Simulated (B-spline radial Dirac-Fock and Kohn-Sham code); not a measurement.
# Magnetic form factor of the 4f shell of U³⁴⁺

System: the U³⁴⁺ ion, configuration 1s2 2s2 2p6 3s2 3p6 3d10 4s2 4p6 4d10 4f12.

Model: relativistic Hartree-Fock (Dirac-Fock) wave functions, averaged over the configuration. Program: a B-spline atomic structure program. ⟨j_K⟩ is the integral of the 4f radial density with the spherical Bessel function j_K(4πsr), s = sin θ/λ.

Hund's rules give S = 1, L = 5, J = 6 for 4f12, so g = 1.167, and the dipole approximation is F = ⟨j0⟩ + C₂⟨j2⟩ with C₂ = (2 − g)/g = 0.714.

| s (Å⁻¹) | ⟨j0⟩ | ⟨j2⟩ | ⟨j4⟩ | ⟨j6⟩ | F (dipole) |
| --- | --- | --- | --- | --- | --- |
| 0 | 1.0000 | 0.0000 | 0.0000 | 0.0000 | 1.0000 |
| 0.05 | 0.9977 | 0.0009 | 0.0000 | 0.0000 | 0.9983 |
| 0.1 | 0.9907 | 0.0037 | 0.0000 | 0.0000 | 0.9934 |
| 0.15 | 0.9793 | 0.0082 | 0.0000 | 0.0000 | 0.9852 |
| 0.2 | 0.9635 | 0.0145 | 0.0001 | 0.0000 | 0.9738 |
| 0.25 | 0.9435 | 0.0223 | 0.0002 | 0.0000 | 0.9595 |
| 0.3 | 0.9197 | 0.0316 | 0.0004 | 0.0000 | 0.9422 |
| 0.35 | 0.8923 | 0.0420 | 0.0008 | 0.0000 | 0.9223 |
| 0.4 | 0.8617 | 0.0536 | 0.0013 | 0.0000 | 0.8999 |
| 0.45 | 0.8282 | 0.0660 | 0.0020 | 0.0000 | 0.8753 |
| 0.5 | 0.7923 | 0.0790 | 0.0029 | 0.0001 | 0.8487 |
| 0.6 | 0.7148 | 0.1061 | 0.0056 | 0.0002 | 0.7906 |
| 0.7 | 0.6327 | 0.1331 | 0.0097 | 0.0005 | 0.7277 |
| 0.8 | 0.5490 | 0.1584 | 0.0151 | 0.0009 | 0.6622 |
| 0.9 | 0.4667 | 0.1807 | 0.0219 | 0.0017 | 0.5958 |
| 1 | 0.3882 | 0.1991 | 0.0300 | 0.0029 | 0.5305 |
| 1.1 | 0.3153 | 0.2130 | 0.0391 | 0.0045 | 0.4675 |
| 1.2 | 0.2494 | 0.2221 | 0.0488 | 0.0066 | 0.4080 |
| 1.4 | 0.1406 | 0.2265 | 0.0688 | 0.0126 | 0.3024 |
| 1.6 | 0.0627 | 0.2154 | 0.0872 | 0.0207 | 0.2165 |

Radial moments of the shell: ⟨r²⟩ = 0.1262, ⟨r⁴⟩ = 0.02631, ⟨r⁶⟩ = 0.008257 in powers of bohr.

Values without a named source are computed, but for edge energies of neutral atoms, which are taken from tables.
